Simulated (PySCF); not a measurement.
Someone meant to run M06L/3-21G run with PySCF on C5H12Si, singlet, at a GFN2-xTB geometry.

Here is a job for PySCF.
```python
from pyscf import gto, scf, dft

mol = gto.M(
    atom='''
C     2.09969304   -0.88807633    1.07024251
C     1.47938131    0.16669378    0.56540590
Si   -0.27822790    0.14471539   -0.14823312
C    -0.70932913    1.91047222   -0.72535719
C    -1.51414155   -0.41817328    1.19381653
C    -0.35896631   -1.05961472   -1.62774492
H     3.10234198   -0.84227493    1.46909345
H     1.62846602   -1.85714423    1.10860404
H     2.01189694    1.11072167    0.55795147
H    -1.70950775    1.95608508   -1.14523564
H    -0.01891182    2.25685325   -1.48854468
H    -0.66873842    2.61671776    0.09848447
H    -1.50559261    0.25399108    2.04664380
H    -2.52948007   -0.44910483    0.80955198
H    -1.27089795   -1.41123062    1.55889485
H     0.32384535   -0.76219016   -2.41800042
H    -0.09054437   -2.06777118   -1.32728167
H    -1.35751067   -1.09847816   -2.05307519
''',
    basis='3-21g',
    verbose=3,
    unit='Bohr',
)

mf = dft.RKS(mol)
mf.xc = 'm06l'
mf.kernel()
```

The log (banner, timings and long lists left out):

```
converged SCF energy = -470.260549954487
```

### Question
Find the mistake and give the fix.

### Answer
unit='Bohr' was typed over coordinates in ångström. The run ends without an error, but with the wrong result: -470.26055 Eh against -484.64721 Eh for the correct input (14.39 Eh). Signs: nuclear repulsion 560.63 Eh in place of 296.67 Eh. Mend: drop the unit.
```diff
     basis='3-21g',
-    unit='Bohr',
 )
```
